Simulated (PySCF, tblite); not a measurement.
Rigid-rotor lines calculated for a species of formula C6H7F5 (commonest isotopes; PBE0/pcSseg-1 in PySCF (dipole) on a GFN2-xTB geometry, gas phase), labelled J(Ka,Kc):

```
     transition     MHz
2(0,2) ← 1(0,1)  3019.2
1(0,1) ← 0(0,0)  1509.8
1(1,1) ← 0(0,0)  2432.1
2(1,2) ← 1(1,1)  2994.8
2(1,1) ← 1(1,0)  3044.6
```

Problem. Find the rotational constants.

Solution. 1(0,1) ← 0(0,0) is B + C, 2(1,1) ← 1(1,0) is 3B + C and 2(1,2) ← 1(1,1) is B + 3C, so B − C is half the difference of the last two, 24.9 MHz. 1(1,1) ← 0(0,0) is A + C. A = 1689.6, B = 767.4, C = 742.5 MHz.

Problem. What moments of inertia, asymmetry and inertial defect follow?

Solution. I = 505379 MHz·u·Å² over each constant: Ia = 299.11, Ib = 658.59, Ic = 680.68 u·Å²; κ = (2B − A − C)/(A − C) = -0.947 (near-prolate asymmetric top); Δ = Ic − Ia − Ib = -277.02 u·Å².

Problem. Which dipole components do these lines need?

Solution. μa and μb (a-type: ΔKa even, ΔKc odd; b-type: both odd). The calculation gives |μa| = 3.17 D, |μb| = 0.71 D, |μc| = 0.24 D.

Problem. Where do these fall, and of which type are they? 3(3,1) ← 3(2,1); 3(1,2) ← 2(2,1); 4(3,2) ← 3(3,1); 4(3,1) ← 3(2,2); 2(1,2) ← 2(0,2); 3(1,3) ← 2(0,2); 2(2,1) ← 2(1,2); 4(4,1) ← 3(3,0); 4(4,1) ← 4(3,2); 3(1,2) ← 3(0,3); 3(0,3) ← 2(0,2); 4(4,1) ← 3(3,1); 3(1,2) ← 2(0,2); 3(2,2) ← 2(1,1).

Solution. 
```tsv
transition	MHz	type	branch
2(1,2) ← 2(0,2)	898	c	Q
3(1,2) ← 3(0,3)	1012	b	Q
3(1,2) ← 2(2,1)	1800	b	R
2(2,1) ← 2(1,2)	2841	b	Q
3(0,3) ← 2(0,2)	4528	a	R
3(3,1) ← 3(2,1)	4671	c	Q
3(1,3) ← 2(0,2)	5390	b	R
3(1,2) ← 2(0,2)	5539	c	R
4(3,2) ← 3(3,1)	6040	a	R
4(4,1) ← 4(3,2)	6542	b	Q
3(2,2) ← 2(1,1)	7296	b	R
4(3,1) ← 3(2,2)	10714	b	R
4(4,1) ← 3(3,0)	12582	b	R
4(4,1) ← 3(3,1)	12582	c	R
```

Problem. Which structure gave them?

Solution. `CC(C)=CC(F)(F)C(F)(F)F`, point group C1. Three constants can't fix a structure by themselves; this is the one that was computed:
```xyz
18
C6H7F5 angstrom
C     -2.088   -0.658   -1.014
C     -0.969   -0.206   -0.135
C     -1.292    0.925    0.790
C      0.215   -0.812   -0.195
C      1.430   -0.478    0.611
F      1.168    0.035    1.839
F      2.174   -1.594    0.835
C      2.351    0.531   -0.134
F      2.699    0.051   -1.331
F      1.715    1.689   -0.346
F      3.468    0.805    0.534
H     -2.395    0.161   -1.663
H     -1.805   -1.506   -1.629
H     -2.946   -0.933   -0.402
H     -2.246    1.370    0.523
H     -1.355    0.562    1.815
H     -0.526    1.695    0.763
H      0.395   -1.631   -0.875
```

The values belong to one conformer (point group C1) with, in the numbering `[CH3:1][C:2]([CH3:3])=[CH:4][C:5]([F:6])([F:7])[C:8]([F:9])([F:10])[F:11]`, C2–C4–C5–F6 30°. Its GFN2-xTB frequencies are all real (lowest 36 cm⁻¹). Zero-point vibration and centrifugal distortion are left out. A rigid rotor knows nothing of internal rotation, which can split or shift real lines.

Cost: one of the runs behind this, the PBE0/pcSseg-1 NMR shielding run (18 atoms in its input), took 44 s on one thread (processor not recorded).
